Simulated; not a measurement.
The numbers below are computed, except where a source is named.
All-electron atom: the zirconium ion Zr5+ in [Ar] 3d10 4s2 4p5.

Code: a radial shooting solver on a logarithmic mesh with Libxc functionals. Model: scalar-relativistic Kohn-Sham, OLYP, spin-polarised, spherical densities, finite nucleus; open shells are filled with parallel spins first (spin-orbit coupling, left out, can overturn this in heavy ions); Fermi nuclear charge, rms radius 4.2694 fm.

Energy parts (eV):
total: -97802.558
kinetic: 100568.039
electron-nucleus: -233303.876
Hartree: 38024.831
exchange-correlation: -3091.552

Orbitals (lengths in bohr, moments of r in powers of bohr):
| orbital | occ. | eigenvalue (eV) | <r^2> |
|---|---|---|---|
| 1s up | 1 | -17886.94 | 0.001853 |
| 1s down | 1 | -17886.78 | 0.001853 |
| 2s up | 1 | -2536.140 | 0.03116 |
| 2s down | 1 | -2536.035 | 0.03116 |
| 2p up | 3 | -2269.112 | 0.02454 |
| 2p down | 3 | -2268.937 | 0.02454 |
| 3s up | 1 | -468.6664 | 0.2402 |
| 3s down | 1 | -468.5166 | 0.2401 |
| 3p up | 3 | -381.5779 | 0.2477 |
| 3p down | 3 | -381.3957 | 0.2475 |
| 3d up | 5 | -238.8069 | 0.2450 |
| 3d down | 5 | -238.5868 | 0.2444 |
| 4s up | 1 | -113.6497 | 1.533 |
| 4s down | 1 | -112.1398 | 1.538 |
| 4p up | 3 | -90.1926 | 1.845 |
| 4p down | 2 | -88.7273 | 1.860 |
| 4d up | 0 | -55.8874 | 2.910 |
| 4d down | 0 | -54.7124 | 2.989 |
| 5s up | 0 | -45.0929 | 7.203 |
| 5s down | 0 | -44.8253 | 7.261 |

The highest occupied level is 4p down at -88.727 eV. The spin density at the nucleus is -0.3778 e/bohr^3 (1s -0.4910, 2s 0.0928, 3s 0.1614, 4s -0.1411).

Cost: the calculation behind this took 0.24 s (wall time) on one thread of Arm Neoverse N1. The host was shared with other jobs, which can slow a run.
